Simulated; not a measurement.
A set of 12 reactions (substitution), with CCSD(T)/CBS values in kJ/mol:

| reaction | ΔE |
| --- | --- |
| `CCC(C)C(=O)OC` + `Sc1ccccc1` → `CSc1ccccc1` + `CCC(C)C(=O)O` | -39.1 |
| `F/C(Br)=C/Cl` + HCl → `Cl/C=C(/Cl)Br` + H–F | -25.6 |
| `CC1=CC(C)=[O+][Ga-]([F])([F])[O]1` + `[OH][Ti]([OH])([OH])[OH]` → `CC1=CC(C)=[O+][Ti-]([OH])([OH])([OH])[O]1` + `[OH][Ga]([F])[F]` | 81.9 |
| `CSCc1ccccc1` + `S[SiH2][SeH]` → `C[Se][SiH2]S` + `SCc1ccccc1` | -0.1 |
| `C[Si]1(C)CO1` + `[CH3][Ge]([OH])([OH])[OH]` → `C[O][Ge]([CH3])([OH])[OH]` + `C[SiH]1CO1` | 109.2 |
| `NC(=[Se])N[SiH3]` + HCl → `[SiH3]NC(Cl)=[Se]` + NH₃ | 60.2 |
| `CSCc1ccccc1` + NH₃ → `CSCN` + `c1ccccc1` | 44.3 |
| `CC(C)(C)[NH][Ge]([F])([F])[F]` + `C=CN[SiH3]` → `C=CN([SiH3])C(C)(C)C` + `[NH2][Ge]([F])([F])[F]` | 20.2 |
| `C=C(C)CF` + NH₃ → `C=C(N)CF` + CH₄ | 3.5 |
| `CC[S][GaH2]` + `NN` → `CCNN` + `[SH][GaH2]` | 5.7 |
| `CC(C)(C)N[Si](Cl)(Cl)Cl` + `[OH][In]([OH])[F]` → `C[O][In]([OH])[F]` + `CC(C)N[Si](Cl)(Cl)Cl` | 73.7 |
| `C[CH2][Al]([CH3])[Cl]` + `OBS` → `CCOBS` + `[CH3][AlH][Cl]` | 66.9 |

Gas-phase electronic energies from the program, PBE0-D4/def2-TZVP geometries. CBS: MP2 limit from def2 TZ/QZ plus the TZ coupled-cluster correction, frozen cores. This one scheme is used for every species. Double bonds are as drawn, so ΔE can hold a change between cis and trans. Functionals use def2-TZVPP. B3LYP here is the variant with VWN-RPA as its local correlation; programs differ in this. Elements past krypton have def2 core potentials. For Br, Ga, Ge, In, Se, Ti outer-core shells are correlated without core-valence functions, which leaves a few kJ/mol of doubt a bond. Scalar relativity is left out up to krypton. Each species was taken in one conformer, which may not be the lowest.

**Question.** Give the mean, mean absolute and largest difference (level minus CCSD(T)/CBS, kJ/mol) for: r2SCAN-D4, PBE0-D4, B3LYP-D4, ωB97X-V, B2PLYP, PBE, B3LYP, MP2/def2-TZVPP, SCS-MP2/def2-TZVPP, CCSD/def2-TZVPP, MP2/def2-QZVPP, SCS-MP2/def2-QZVPP, HF/CBS(def2), CCSD/CBS(def2). (Best estimate.)

**Answer.** The calculation gave: 
```csv
level,mean,mean absolute,largest
r2SCAN-D4,0.0,4.8,16.1
PBE0-D4,0.5,4.5,9.8
B3LYP-D4,-1.2,6.1,13.3
ωB97X-V,0.7,7.5,17.7
B2PLYP,-1.7,6.3,-13.4
PBE,-3.0,6.9,-17.3
B3LYP,-2.4,11.1,-25.2
MP2/def2-TZVPP,0.1,4.4,9.5
SCS-MP2/def2-TZVPP,-0.9,2.8,5.9
CCSD/def2-TZVPP,0.7,5.2,11.0
MP2/def2-QZVPP,0.2,5.2,-11.9
SCS-MP2/def2-QZVPP,-0.8,2.0,4.8
HF/CBS(def2),1.1,18.5,-31.0
CCSD/CBS(def2),1.0,2.8,7.2
```

The largest T1 diagnostic in the set is 0.024, for `[OH][Ti]([OH])([OH])[OH]` (customary mark 0.02).

CCSD(T)/CBS is a level of theory with its own doubt, and the functionals carry their triple-zeta basis error, so these figures describe this set and don't rank the functionals.

Wall-clock times of runs on species here (2 to 23 atoms): PBE0-D4/def2-TZVPP single point (44 runs), 0.15 to 10 s each on 2 to 4 threads, plus one NVIDIA H100 GPU for 13 of the runs; wB97X-V/def2-TZVPP single point (44 runs), 0.4 to 14 s each on 2 to 4 threads, plus one NVIDIA H100 GPU for 13 of the runs; MP2/def2-QZVPP single point (38 runs), 4.2 to 46 s each on 2 to 4 threads, plus one NVIDIA H100 GPU for 13 of the runs; PBE0-D4/def2-TZVP vibrational analysis (29 runs), 1.2 s to 5.2 min each on 2 to 4 threads, plus one NVIDIA H100 GPU for 4 of the runs. They ran on various AMD EPYC, Arm Neoverse and Intel Xeon processors (where recorded). Some hosts and some GPUs were shared, and the program was a development build.
